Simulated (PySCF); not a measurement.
Match the calculated data to a structure.

All candidates are C3H11FSi2.

| technique | computed result |
| --- | --- |
| Dipole | 1.48 D [B3LYP/def2-SVPD] |
| Rotational structure | rotational constants A, B, C: 2.387, 1.804, 1.236 GHz [PBE0-D3(BJ)/def2-SVP] |
| 13C NMR | chemical shifts (computed TMS as zero) by class: 91.4 (1 C), 20.3 (1 C), 8.5 (1 C) ppm [GIAO CAM-B3LYP/pcSseg-1] |
| UV, first state | lowest singlet excitation: 7.58 eV (164 nm, f = 0.005) [TDDFT B3LYP/def2-SVPD] |
| 1H NMR | chemical shifts (computed TMS as zero) by class: 4.86 (1 H), 3.88 (3 H), 3.71 (3 H), 1.31 (3 H), 0.97 (1 H) ppm [GIAO CAM-B3LYP/pcSseg-1] |
| XPS | Si2p3/2 106.7, Si2p3/2 106.8, C1s 290.1, C1s 290.9, C1s 293.1, F1s 692.0, Si1s 1846.4, Si1s 1846.6 eV [ΔSCF SCAN, pcX-2 on the ionised atom, pcseg-1 elsewhere, spin-free X2C, 2p3/2 from a spin–orbit splitting computed afterwards within the 2p shell] |

Electronic properties: PySCF, gas phase, density fitting. Levels stand in brackets. The structure is a single PBE0-D3(BJ)/def2-SVP conformer in the gas phase; no vibrational or solvent corrections. NMR classes are plain means over equivalent atoms (diastereotopic ones count apart unless rotation or inversion swaps them), as if these changed places fast.

Question: Which candidate is it?
A. `FC[C@@H]([SiH3])C[SiH3]`
B. `C[SiH2][C@H](F)C[SiH3]`
C. `CC([SiH3])([SiH3])CF`
D. `C[C@H](F)C([SiH3])[SiH3]`

Answer: D. It is `C[C@H](F)C([SiH3])[SiH3]`. Numbering: `[CH3:1][C@H:2]([F:3])[CH:4]([SiH3:5])[SiH3:6]`. Its formula, C3H11FSi2, gives 0 degrees of unsaturation, so no ring and no π bond. 3 carbons fall into 3 classes; from least to most shielded: sp3 C–F carbon [C2] (91.4 ppm), methyl carbon [C1] (20.3 ppm), sp3 carbon bound to silicon [C4] (8.5 ppm). Hydrogen classes from least to most shielded: 1 H on an sp3 C–F carbon, C2 (4.86 ppm), 3 H on an SiH3 silicon, Si5 (3.88 ppm), 3 H on an SiH3 silicon, Si6 (3.71 ppm), 3 H on a methyl carbon, C1 (1.31 ppm, a mean of values up to 0.8 ppm apart in this geometry), 1 H on an sp3 carbon bound to silicon, C4 (0.97 ppm). The core levels belong to: Si2p3/2 106.7 eV, SiH3 silicon [Si5]; Si2p3/2 106.8 eV, SiH3 silicon [Si6]; C1s 290.1 eV, sp3 carbon bound to silicon [C4]; C1s 290.9 eV, methyl carbon [C1]; C1s 293.1 eV, sp3 C–F carbon [C2]; F1s 692.0 eV, alkyl fluorine [F3]; Si1s 1846.4 eV, SiH3 silicon [Si5]; Si1s 1846.6 eV, SiH3 silicon [Si6]. The optimised geometry has point group C1 and is an asymmetric top.

The others, at the same levels:
- `FC[C@@H]([SiH3])C[SiH3]` fails: its computed core binding energies are Si2p3/2 106.4, Si2p3/2 106.8, C1s 290.4, C1s 290.6, C1s 293.1, F1s 692.2, Si1s 1846.1, Si1s 1846.6 eV, 1H shifts are 4.66 (1 H), 4.23 (1 H), 3.86 (3 H), 3.70 (3 H), 1.36 (1 H), 0.81 (1 H), 0.49 (1 H) ppm and lowest singlet excitation is 6.98 eV (178 nm, f = 0.001) (against 7.58 eV).
- `CC([SiH3])([SiH3])CF` fails: its computed 13C shifts are 94.2 (1 C), 16.3 (1 C), 10.2 (1 C) ppm, core binding energies are Si2p3/2 106.6 (×2), C1s 290.2, C1s 291.0, C1s 293.1, F1s 692.4, Si1s 1846.4 (×2) eV and 1H shifts are 4.40 (2 H), 3.87 (6 H), 0.92 (3 H) ppm.
- `C[SiH2][C@H](F)C[SiH3]` fails: its computed 13C shifts are 87.8 (1 C), 14.5 (1 C), -13.2 (1 C) ppm, core binding energies are Si2p3/2 106.5, Si2p3/2 106.6, C1s 290.3, C1s 290.5, C1s 292.3, F1s 691.9, Si1s 1846.2, Si1s 1846.4 eV and 1H shifts are 4.59 (1 H), 4.20 (1 H), 3.92 (3 H), 3.87 (1 H), 1.29 (1 H), 0.63 (1 H), 0.31 (3 H) ppm.

Each candidate is one conformer, not necessarily the lowest. Dipoles, sizes and rotational constants follow the conformer. The torsions of the flexible species, by atom-mapped SMILES:
- `[CH3:1][C@H:2]([F:3])[CH:4]([SiH3:5])[SiH3:6]`: C1–C2–C4–Si5 77°
- `[F:1][CH2:2][C@@H:3]([SiH3:4])[CH2:5][SiH3:6]`: F1–C2–C3–Si4 172°, C2–C3–C5–Si6 58°
- `[CH3:1][C:2]([SiH3:3])([SiH3:4])[CH2:5][F:6]`: C1–C2–C5–F6 -179°
- `[CH3:1][SiH2:2][C@H:3]([F:4])[CH2:5][SiH3:6]`: C1–Si2–C3–F4 57°, Si2–C3–C5–Si6 165°

Time and hardware: 11 timed runs behind this (inputs of 17 atoms) needed 22 s to 4.9 min of wall time each (median 97 s), on one thread (processor not recorded). Among them: CAM-B3LYP/pcSseg-1 NMR shielding (4 runs), 22 to 30 s each; PBE0-D3(BJ)/def2-SVP geometry optimisation, 2.6 min; TDDFT B3LYP/def2-SVPD (2 runs), 4 to 4.9 min each. Each time covers all that its run computed.
